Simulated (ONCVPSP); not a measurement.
Transferability test, ONCV potential for Pa

* Element: Pa
* Generator: ONCVPSP 4.0.1
* Type: optimised norm-conserving Vanderbilt (ONCV)
* Functional: PBEsol
* Relativity: scalar-relativistic
* Frozen core: [Xe] 4f14 5d10
* Valence charge: 13
* Reference configuration: 5f2 6s2 6p6 6d1 7s2
* Partial waves: 6s+7s: rc 2.65 bohr, ncon 5, nbas 10, qcut 4.4 1/bohr, 2 projectors; 6p: rc 1.85 bohr, ncon 4, nbas 8, qcut 4.5 1/bohr, 2 projectors, debl 1.8 Ha; 6d: rc 3.65 bohr, ncon 4, nbas 8, qcut 3.3 1/bohr, 2 projectors, debl 3.8 Ha; 5f: rc 1.75 bohr, ncon 4, nbas 9, qcut 8.8 1/bohr, 2 projectors, debl 0.5 Ha
* Local potential: polynomial inside 1.55 bohr (lpopt 1, dvloc0 0 Ha)
* Core correction: none

Energies are relative to the spin-unpolarised reference configuration 5f2 6s2 6p6 6d1 7s2; without spin polarisation the order of configurations can differ from experiment. Not all tests gave a result: 1 of 4 tests not solved or not reliable.

| valence configuration | charge | ΔE all-electron (eV) | error AE − PS (meV) |
| --- | --- | --- | --- |
| 5f2 6s2 6p6 6d1 7s1 | +1 | 6.628 | -4.3 |
| 5f2 6s2 6p6 6d1 7s0 | +2 | 18.441 | -14 |
| 5f2 6s2 6p6 6d1 7s1.5 | +0.5 | 2.693 | -1.7 |

Note: no bound ghost flagged; GHOST(+) flagged for s at 34.9 eV, p at 143.8 eV, d at 178.7 eV.

The ONCVPSP run behind this took 7.4 s of wall time on one thread (processor not recorded).
